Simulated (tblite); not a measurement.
Species: C3H5F3O2SSi2.
Atom-mapped SMILES: `[CH:1]#[C:2][SiH2:3][SiH2:4][S:5](=[O:6])(=[O:7])[C:8]([F:9])([F:10])[F:11]` (hydrogens: H12 on C1; H13, H14 on Si3; H15, H16 on Si4)

Computed with GFN2-xTB (tblite), gas phase: L-BFGS steps from a force-field or distance-geometry start until the largest atomic force falls under 0.01 eV/Å.

Step 147: E = -1031.7838 eV
```
atom  x, y, z in Å  |  force x, y, z in eV/Å
C1     -4.0058    0.9408   -0.4479    0.137  -0.062   0.070
C2     -3.0101    0.4462    0.0156   -0.196   0.104  -0.092
Si3    -1.4858   -0.3007    0.7919   -0.060  -0.075  -0.033
Si4     0.0123   -0.2876   -1.0193   -0.022   0.036  -0.025
S5      1.5963   -0.9547    0.3785    0.001   0.058  -0.002
O6      2.5905   -1.9272    0.0142    0.041  -0.014   0.020
O7      0.7228   -1.3063    1.4981    0.002   0.006   0.065
C8      2.5055    0.5666    1.0866    0.039  -0.010   0.026
F9      2.7610    0.5238    2.3837    0.016  -0.016  -0.035
F10     1.6222    1.5713    0.8681    0.012  -0.029   0.008
F11     3.6196    0.8729    0.4248   -0.029   0.002   0.012
H12    -4.8716    1.3765   -0.8613    0.021  -0.026   0.020
H13    -1.0813    0.6415    1.8375    0.016   0.010   0.031
H14    -1.8778   -1.6559    1.2023    0.030   0.054  -0.017
H15     0.7277    0.8468   -1.6242   -0.014  -0.051  -0.016
H16     0.1669   -1.3451   -2.0251    0.006   0.016  -0.033
```

Step 148: E = -1031.7848 eV
```
atom  x, y, z in Å  |  force x, y, z in eV/Å
C1     -4.0034    0.9462   -0.4490   -0.018   0.006   0.008
C2     -3.0115    0.4497    0.0159   -0.011   0.005  -0.012
Si3    -1.4887   -0.3055    0.7899   -0.066  -0.040  -0.028
Si4     0.0119   -0.2919   -1.0195   -0.032   0.004  -0.013
S5      1.5971   -0.9531    0.3804    0.017   0.048  -0.010
O6      2.5930   -1.9237    0.0142    0.029  -0.005   0.023
O7      0.7268   -1.3059    1.5019   -0.012   0.001   0.061
C8      2.5054    0.5694    1.0866    0.020  -0.041   0.023
F9      2.7638    0.5244    2.3827    0.025  -0.016  -0.017
F10     1.6211    1.5728    0.8720   -0.009  -0.005   0.000
F11     3.6165    0.8765    0.4220    0.001   0.011   0.000
H12    -4.8698    1.3820   -0.8600    0.012  -0.014   0.011
H13    -1.0816    0.6348    1.8375    0.010   0.001   0.021
H14    -1.8826   -1.6598    1.2015    0.032   0.052  -0.020
H15     0.7251    0.8410   -1.6257   -0.001  -0.021  -0.024
H16     0.1693   -1.3480   -2.0269    0.005   0.016  -0.024
```

Problem. Estimate the geometry and energy of step 149. (The exact step hangs on the optimiser's Hessian estimate; all steps are aligned on step 148, rigid shifts and turns removed.)

Solution. E = -1031.7856 eV, largest force 0.096 eV/Å
```
atom  x, y, z in Å  |  force x, y, z in eV/Å
C1     -4.0111    0.9429   -0.4518   -0.087   0.036  -0.016
C2     -3.0170    0.4544    0.0150    0.075  -0.048   0.021
Si3    -1.4933   -0.3027    0.7872   -0.058  -0.001  -0.028
Si4     0.0112   -0.2909   -1.0191   -0.030  -0.034  -0.003
S5      1.5970   -0.9514    0.3819    0.008   0.031   0.007
O6      2.5923   -1.9211    0.0112    0.018  -0.007   0.021
O7      0.7296   -1.3055    1.5059   -0.003   0.012   0.027
C8      2.5109    0.5672    1.0877   -0.003  -0.037   0.002
F9      2.7695    0.5177    2.3827    0.032  -0.015   0.013
F10     1.6301    1.5743    0.8758   -0.014   0.000   0.001
F11     3.6219    0.8721    0.4231    0.014   0.010  -0.007
H12    -4.8814    1.3725   -0.8609    0.013  -0.009   0.007
H13    -1.0817    0.6380    1.8334    0.006   0.001   0.017
H14    -1.8850   -1.6540    1.2050    0.023   0.030  -0.020
H15     0.7265    0.8396   -1.6234    0.008   0.009  -0.032
H16     0.1728   -1.3442   -2.0300   -0.002   0.020  -0.010
```

The energy changes by -0.0008 eV. The first-order estimate −F·Δx gives -0.0012 eV and the mean of the old and new forces, exact on a quadratic surface, -0.0008 eV. The step makes an angle of 76° with the force vector and moves no atom by more than 0.015 Å.

The cost below is that of the whole relaxation. Time: 2.5 s. Hardware: an Arm Neoverse V1 with one thread, shared host with 32 logical CPUs at a one-minute load of 31.
